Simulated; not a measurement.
Gas-phase electronic energies from the program, PBE0-D4/def2-TZVP geometries. CCSD(T)/CBS adds triple-zeta CCSD(T) − MP2 to the extrapolated MP2 energy (def2 sets, frozen cores). Functionals use def2-TZVPP. HSE06 is defined as in plane-wave codes. One conformer a species, not always the lowest.

`NC(=O)B(O)F` + `CCF` → `OB(F)CF` + `CC(N)=O`  (formal exchange of groups at a B–C bond)

`NC(=O)B(O)F`:

Z-matrix (Å, degrees):
```
N
C 1 1.355
H 1 1.004 2 121.0
H 1 1.007 2 119.3 3 -179.8
O 2 1.217 1 123.1 3 179.9
B 2 1.604 1 115.1 3 -0.1
O 6 1.350 2 119.5 1 0.3
F 6 1.321 2 119.7 1 -179.7
H 7 0.963 6 114.0 2 180.0
```

`CCF`:

```xyz
8

C    -0.496    0.221   -0.545
C     0.481   -0.274    0.485
F     0.673    0.691    1.462
H    -0.645   -0.542   -1.313
H    -0.124    1.127   -1.028
H    -1.462    0.442   -0.088
H     1.458   -0.490    0.042
H     0.116   -1.176    0.985
```

`OB(F)CF`:

Cartesian coordinates in Å:
```
O 1.517 -0.793 0.024
B 0.179 -0.783 -0.083
F -0.450 -1.935 -0.277
C -0.667 0.545 0.014
F 0.180 1.636 0.220
H 1.865 0.094 0.164
H -1.241 0.728 -0.902
H -1.384 0.509 0.841
```

`CC(N)=O`:

```xyz
9

C    -0.785   -0.364    0.682
C    -0.143    0.321   -0.500
N     1.212    0.263   -0.548
O    -0.797    0.881   -1.354
H    -1.389   -1.194    0.312
H    -0.071   -0.741    1.415
H    -1.461    0.342    1.165
H     1.755   -0.202    0.154
H     1.680    0.694   -1.326
```

```csv
level,ΔE (kJ/mol)
PBE-D4,-15.5
revPBE-D4,-14.4
HSE06-D4,-18.7
ωB97X-V,-18.5
PBE-QIDH,-19.2
HSE06,-19.0
MP2/def2-TZVPP,-15.8
MP2/CBS(def2),-17.2
```

**Question.** What does CCSD(T)/CBS give? (Best estimate.)

**Answer.** Computed: -17.2 kJ/mol. The listed levels differ from it by 1.7, 2.8, -1.5, -1.3, -2.0, -1.8, 1.4, 0.0 kJ/mol.

Largest T1 diagnostic among the species: 0.015.

From PBE to PBE0 (25 % exact exchange), in def2-TZVPP and without D4, ΔE moves by −3.4 kJ/mol. In def2-TZVPP, CCSD(T) changes the Hartree–Fock value by +5.8 kJ/mol (the triples alone add +1.4 kJ/mol) and MP2 changes it by +5.8 kJ/mol. Leaving LDA and LC-ωPBE aside and taking each functional with its dispersion term where it has one, the values, not all of them listed here, spread over 7.6 kJ/mol, from r2SCAN0-D4 to BLYP-D4. LDA lies −4.0 kJ/mol from PBE without D4.

CCSD(T)/CBS has its own doubt, a few kJ/mol and more with outer-core shells, so smaller differences from it don't rank the levels.

Wall-clock times of runs on species here (8 to 9 atoms): BLYP-D4/def2-TZVPP single point (4 runs), 1 to 1.5 s each; LC-wPBE/def2-TZVPP single point (3 runs), 1.1 to 1.9 s each; PBE0-D4/def2-TZVPP single point (4 runs), 1.1 to 2.1 s each; r2SCAN0-D4/def2-TZVPP single point (4 runs), 1.9 to 3.7 s each; PBE0-D4/def2-TZVP relaxation (4 runs), 9.5 to 22 s each; PBE0-D4/def2-TZVP vibrational analysis (4 runs), 30 s to 1.7 min each. They ran on 2 to 4 threads of various AMD EPYC and Arm Neoverse processors (where recorded). Some hosts were shared, and the program was a development build.
